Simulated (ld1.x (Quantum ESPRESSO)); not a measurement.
**Pseudopotential generation for Tb: PAW, LDA (PZ), scalar-relativistic.**

ld1.x (Quantum ESPRESSO) 7.5 was run on this input:

```
&input
   title='Tb', zed=65., rel=1, dft='PZ', iswitch=3,
   config='[Xe] 4f8 5d1 6s2 6p0',
   nld=4, rlderiv=3.55, eminld=-6.0, emaxld=5.0, deld=0.02
 /
 &inputp
   pseudotype=3, lpaw=.true., tm=.true., lloc=-1, rcloc=3.05,
   nlcc=.true., new_core_ps=.true.,
   which_augfun='BESSEL', rmatch_augfun=0.90,
   file_pseudopw='Tb.UPF', file_wfcaegen='ae.wfc', file_wfcncgen='nc.wfc', file_beta='beta', file_chi='chi', file_wfcusgen='us.wfc'
 /
8
5S  1  0   2.00   0.00  1.70  2.10  0.0
6S  2  0   2.00   0.00  1.70  2.10  0.0
5P  2  1   6.00   0.00  3.00  3.25  0.0
6P  3  1   0.00   0.00  3.00  3.25  0.0
5D  3  2   1.00   0.00  2.10  2.55  0.0
5D  3  2   0.00   0.95  2.10  2.55  0.0
4F  4  3   8.00   0.00  0.90  1.10  0.0
4F  4  3   0.00   3.00  0.90  1.10  0.0
 &test
   configts(1)='4f8 5s2 5p6 5d1 6s2 6p0'
 /
```

Command:

```bash
ld1.x < Tb.in > Tb.out
```

Output (shortened: banner, matrices, multipoles, cross overlaps and the repeated all-electron block are left out):

```
Program LD1 v.7.5
     --------------------------- All-electron run ----------------------------

     Tb
     scalar relativistic calculation

     atomic number is 65.00
     dft =PZ   lsd =0 sic =0 latt =0  beta=0.20 tr2=1.0E-14
     Exchange-correlation= PZ
                           (   1   1   0   0   0   0   0)
     mesh =1263 r(mesh) =  99.54529 a.u. xmin = -7.00 dx = 0.01250
     1 Ry =  13.60569312 eV, c = 137.03599908

     n l     nl                  e(Ry)          e(Ha)          e(eV)
     1 0     1S 1( 2.00)     -3808.7201     -1904.3600    -51820.2767
     2 0     2S 1( 2.00)      -631.8752      -315.9376     -8597.1007
     2 1     2P 1( 6.00)      -561.7583      -280.8791     -7643.1106
     3 0     3S 1( 2.00)      -140.5607       -70.2804     -1912.4260
     3 1     3P 1( 6.00)      -118.9393       -59.4696     -1618.2511
     4 0     4S 1( 2.00)       -28.2241       -14.1121      -384.0090
     4 1     4P 1( 6.00)       -21.0916       -10.5458      -286.9652
     3 2     3D 1(10.00)       -90.7069       -45.3534     -1234.1300
     5 0     5S 1( 2.00)        -3.7778        -1.8889       -51.3990
     5 1     5P 1( 6.00)        -2.0571        -1.0286       -27.9885
     4 2     4D 1(10.00)       -11.2988        -5.6494      -153.7275
     4 3     4F 1( 8.00)        -0.6740        -0.3370        -9.1696
     5 2     5D 1( 1.00)        -0.1901        -0.0951        -2.5871
     6 0     6S 1( 2.00)        -0.3192        -0.1596        -4.3436
     6 1     6P 1( 0.00)        -0.1024        -0.0512        -1.3929

     final scf error:  7.9E-15 reached in  30 iterations

     Etot =  -23402.132413 Ry,  -11701.066207 Ha, -318402.232039 eV

     Ekin =   25184.092823 Ry,   12592.046412 Ha,  342647.038535 eV
     Encl =  -57179.190415 Ry,  -28589.595207 Ha, -777962.517807 eV
     Eh   =    9088.500243 Ry,    4544.250122 Ha,  123655.345255 eV
     Exc  =    -495.535065 Ry,    -247.767532 Ha,   -6742.098022 eV

     normalization and overlap integrals

     s(1S/1S) =  1.000000  <r> =   0.0215  <r2> =    0.0006  r(max) =   0.0136
     s(2S/2S) =  1.000000  <r> =   0.0916  <r2> =    0.0099  r(max) =   0.0772
     s(2P/2P) =  1.000000  <r> =   0.0809  <r2> =    0.0080  r(max) =   0.0632
     s(3S/3S) =  1.000000  <r> =   0.2396  <r2> =    0.0656  r(max) =   0.2205
     s(3P/3P) =  1.000000  <r> =   0.2383  <r2> =    0.0658  r(max) =   0.2150
     s(4S/4S) =  1.000000  <r> =   0.5411  <r2> =    0.3306  r(max) =   0.5031
     s(4P/4P) =  1.000000  <r> =   0.5730  <r2> =    0.3736  r(max) =   0.5289
     s(3D/3D) =  1.000000  <r> =   0.2166  <r2> =    0.0551  r(max) =   0.1761
     s(5S/5S) =  1.000000  <r> =   1.3058  <r2> =    1.9198  r(max) =   1.1625
     s(5P/5P) =  1.000000  <r> =   1.5355  <r2> =    2.6834  r(max) =   1.3339
     s(4D/4D) =  1.000000  <r> =   0.6217  <r2> =    0.4486  r(max) =   0.5491
     s(4F/4F) =  1.000000  <r> =   0.8403  <r2> =    0.9329  r(max) =   0.5491
     s(5D/5D) =  1.000000  <r> =   2.8234  <r2> =    9.8969  r(max) =   1.9652
     s(6S/6S) =  1.000000  <r> =   3.8962  <r2> =   17.2703  r(max) =   3.2809
     s(6P/6P) =  1.000000  <r> =   5.4998  <r2> =   34.8700  r(max) =   4.5408

     ------------------------ End of All-electron run ------------------------

     --------------------- Generating PAW atomic setup --------------------

      Generating local potential from pseudized AE potential:
      Matching radius rcloc =   3.0500

      Local pseudo, rcloc= 3.082 Estimated cut-off energy=     2.57 Ry

      Computing core charge for nlcc:

       r > 0.80 : true rho core
      Core charge pseudized with two Bessel functions
      Integrated core pseudo-charge :  26.45
      Wfc-us  5S rcutus= 2.118  Estimated cut-off energy=    12.33 Ry
      Wfc-us  6S rcutus= 2.118  Estimated cut-off energy=    24.85 Ry
      Wfc-us  5P rcutus= 3.240  Estimated cut-off energy=     8.53 Ry
      Wfc-us  6P rcutus= 3.240  Estimated cut-off energy=     6.58 Ry
      Wfc-us  5D rcutus= 2.523  Estimated cut-off energy=    17.79 Ry
      Wfc-us  5D rcutus= 2.523  Estimated cut-off energy=    24.42 Ry
      Wfc-us  4F rcutus= 1.106  Estimated cut-off energy=   129.15 Ry
      Wfc-us  4F rcutus= 1.106  Estimated cut-off energy=   205.13 Ry

     Required augmentation: BESSEL   radius:    0.900000
     Suggested rho cutoff for augmentation: 188.60 Ry

     Estimated PAW energy = -712.483850 Ryd

     ------------------- End of pseudopotential generation -------------------

     Computing logarithmic derivative in   3.55865
     Computing logarithmic derivative in   3.55865
     Computing the partial wave expansion
     R is outside the sphere for l=    0 j= 0.00
     R is outside the sphere for l=    0 j= 0.00
     R is outside the sphere for l=    1 j= 0.00
     R is outside the sphere for l=    1 j= 0.00
     R is outside the sphere for l=    2 j= 0.00
     R is outside the sphere for l=    2 j= 0.00
     R is outside the sphere for l=    3 j= 0.00
     R is outside the sphere for l=    3 j= 0.00

     ---------------------- Testing the pseudopotential ----------------------

     Tb
     scalar relativistic calculation

     atomic number is 65.00   valence charge is 19.00
     dft = SLA  PZ   NOGX NOGC   lsd =0 sic =0 latt =0  beta=0.20 tr2=1.0E-14
     mesh =1263 r(mesh) =  99.54529 xmin = -7.00 dx = 0.01250

     n l     nl             e AE (Ry)        e PS (Ry)    De AE-PS (Ry)
     4 3     4F   1( 8.00)       -0.67395       -0.67389       -0.00006
     1 0     5S   1( 2.00)       -3.77776       -3.77775       -0.00001
     2 1     5P   1( 6.00)       -2.05712       -2.05705       -0.00007
     3 2     5D   1( 1.00)       -0.19014       -0.19013       -0.00001
     2 0     6S   1( 2.00)       -0.31925       -0.31925       -0.00000
     3 1     6P   1( 0.00)       -0.10238       -0.10237       -0.00001

     eps = 9.7E-15  iter =  9

     Etot =  -23402.132413 Ry,  -11701.066207 Ha, -318402.232039 eV
     Etotps =  -712.483811 Ry,    -356.241905 Ha,   -9693.836083 eV

     Ekin =     489.060924 Ry,     244.530462 Ha,    6654.012851 eV
     Encl =    -944.490166 Ry,    -472.245083 Ha,  -12850.443359 eV
     Ehrt =     238.480655 Ry,     119.240328 Ha,    3244.694611 eV
     Ecxc =    -495.535224 Ry,    -247.767612 Ha,   -6742.100186 eV
     (Ecc =     -98.549638 Ry,     -49.274819 Ha,   -1340.836126 eV)

     ---------------------- End of pseudopotential test ----------------------
```

Generation and configuration tests took about 2.2 s on one core of a shared server CPU.
